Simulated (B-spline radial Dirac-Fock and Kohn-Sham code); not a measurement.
## Total and shell-resolved photoionisation of Og

System: the free oganesson atom, configuration [Rn] 5f14 6d10 7s2 7p6 (predicted ground configuration).

The run's input, task.json:

```json
{"items": [{
  "Z": 118,
  "q": 0,
  "cfg": [[1, 0, 2], [2, 0, 2], [2, 1, 6], [3, 0, 2], [3, 1, 6], [3, 2, 10], [4, 0, 2], [4, 1, 6], [4, 2, 10], [4, 3, 14], [5, 0, 2], [5, 1, 6], [5, 2, 10], [5, 3, 14], [6, 0, 2], [6, 1, 6], [6, 2, 10], [7, 0, 2], [7, 1, 6]],
  "A": 295,
  "rrms": 6.1352,
  "do": ["binding", "quiet", "photo", "scan"],
  "hv": [21.22, 40.81, 60, 80, 100, 150, 200, 300, 400, 600, 800, 1000, 1253.6, 1486.9, 2000, 2984.4, 4000, 5414.7, 6000, 8047.8, 9251.7, 12000, 15000, 17479.3, 22162.9, 30000, 40000, 59318.2, 80000, 100000, 150000, 200000]
}]}
```

Command: `python xray_run.py task.json out`

Model: Dirac-Hartree-Slater photoionisation with all multipoles and Dirac-Fock thresholds. Program: a B-spline atomic structure program.

Computed thresholds (eV): K 220729.8, L1 46380.9, L2 45333.2, L3 30768.6, M1 12705.5, M2 12166.6, M3 8588.7, M4 7728.7, M5 7167.2, N1 3791.4, N2 3518.7, N3 2474.5, N4 2047.3, N5 1889.3, N6 1330.0, N7 1283.8, O1 1066.8, O2 938.8, O3 631.6, O4 442.4, O5 400.0, O6 168.6, O7 158.9, P1 237.5, P2 185.9, P3 110.5, P4 44.75, P5 37.74, Q1 33.68, Q2 18.69, Q3 7.81.

```
photon energy (eV)  total (b)  K (%)  L (%)  M (%)  N (%)  O (%)  P (%)  Q (%)
             40.81  1.827e+07      –      –      –      –      –   60.9   39.1
                60  3.825e+07      –      –      –      –      –   93.0    7.0
                80  1.195e+07      –      –      –      –      –   89.0   11.0
               100  5.152e+06      –      –      –      –      –   85.3   14.7
               150  1.732e+06      –      –      –      –      –   83.2   16.8
               200  5.908e+07      –      –      –      –   97.4    2.4    0.3
               300  1.587e+06      –      –      –      –   57.6   38.5    3.8
               400     613400      –      –      –      –   38.8   55.8    5.4
               600  1.150e+06      –      –      –      –   82.9   15.8    1.3
               800  1.211e+06      –      –      –      –   89.1   10.2    0.7
              1000  1.047e+06      –      –      –      –   90.6    8.8    0.6
            1253.6     811500      –      –      –      –   91.1    8.4    0.5
            1486.9  2.956e+06      –      –      –   78.7   19.4    1.8    0.1
              2000  1.736e+06      –      –      –   78.0   19.9    2.0    0.1
            2984.4     847000      –      –      –   79.2   18.5    2.1    0.1
              4000     443800      –      –      –   78.5   18.9    2.4    0.1
            5414.7     217700      –      –      –   77.6   19.5    2.8    0.2
              6000     170200      –      –      –   77.3   19.6    2.9    0.2
            8047.8     235200      –      –   64.7   26.9    7.1    1.2    0.1
            9251.7     192500      –      –   69.4   23.3    6.3    1.1    0.1
             12000      97920      –      –   68.3   23.9    6.6    1.2    0.1
             15000      60900      –      –   70.8   21.8    6.1    1.2    0.1
           17479.3      41500      –      –   70.9   21.7    6.1    1.2    0.1
           22162.9      22850      –      –   70.8   21.6    6.2    1.3    0.1
             30000      10690      –      –   70.9   21.4    6.2    1.4    0.1
             40000      10950      –   52.7   33.6   10.1    2.9    0.7    0.1
           59318.2       7046      –   72.8   19.3    5.7    1.7    0.4    0.1
             80000       3379      –   73.4   18.9    5.6    1.7    0.4    0.1
            100000       1938      –   73.7   18.7    5.5    1.7    0.4    0.1
            150000      700.7      –   73.9   18.5    5.5    1.6    0.4    0.1
            200000      341.7      –   74.0   18.5    5.4    1.6    0.4    0.1
```
